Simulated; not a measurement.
Series Sivinyl3X: PBE0-D4/def2-TZVP single points on relaxed structures, gas phase. Binding counts from free atoms in the multiplicity of their measured ground term, without zero-point energy. The structures are stationary points that may keep the symmetry of their start. Remarks come from the PBE and PBE0 runs and from stability tests at other levels; not every state was tested. HOMO above LUMO (over both spins in singlets and doublets, within one spin in higher multiplets; at PBE or PBE0), or a gap under 0.15 eV within one spin, warns that the state may not be the lowest or that an electron is smeared out.

| species | atoms | state | geometry | HOMO (eV) | LUMO (eV) | gap (eV) | vertical IE (eV) | vertical triplet (eV) | binding per atom (eV) | point group (within 0.1 Å) | remarks |
| --- | --- | --- | --- | --- | --- | --- | --- | --- | --- | --- | --- |
| Si(vinyl)3Br (C6H9BrSi) | 17 | singlet | r2SCAN-D4/def2-SVP | -7.75 | -0.84 | 6.91 | 9.37 | 4.00 | 4.31 | C3v | gap within one spin near zero at PBE or PBE0 (+1 doublet) |
| Si(vinyl)3(NMe2) (C8H15NSi) | 25 | singlet | PBE-D4/def2-SVP | -6.12 | -0.78 | 5.34 | 7.81 | 3.94 | 4.26 | – | gap within one spin near zero at PBE or PBE0 (+1 doublet) |
| Si(vinyl)3(NEt2) (C10H19NSi) | 31 | singlet | r2SCAN-D4/def2-SVP | -6.05 | -0.68 | 5.38 | 7.60 | 4.01 | 4.27 | – | – |
| Si(vinyl)3(NiPr2) (C12H23NSi) | 37 | singlet | r2SCAN-D4/def2-SVP | -5.99 | -0.43 | 5.57 | 7.43 | 4.02 | 4.28 | – | – |

The gap (eV) runs from 5.34 (Si(vinyl)3(NMe2)) to 6.91 (Si(vinyl)3Br). The vertical IE (eV) runs from 7.43 (Si(vinyl)3(NiPr2)) to 9.37 (Si(vinyl)3Br). The vertical triplet (eV) runs from 3.94 (Si(vinyl)3(NMe2)) to 4.02 (Si(vinyl)3(NiPr2)).

Wall times, where recorded: PBE0-D4/def2-TZVP single point (12 runs, 17 to 37 atoms), 3.1 to 14 s each; r2SCAN-D4/def2-SVP relaxation (3 runs, 17 to 37 atoms), 13 s to 2.6 min each; PBE-D4/def2-SVP relaxation (25 atoms), 1.7 min. They ran on one NVIDIA H100 GPU, with 2 threads of AMD EPYC 7R13. This isn't a like-for-like benchmark. The hosts and some GPUs were shared, so the times are rough. The program was a development build.
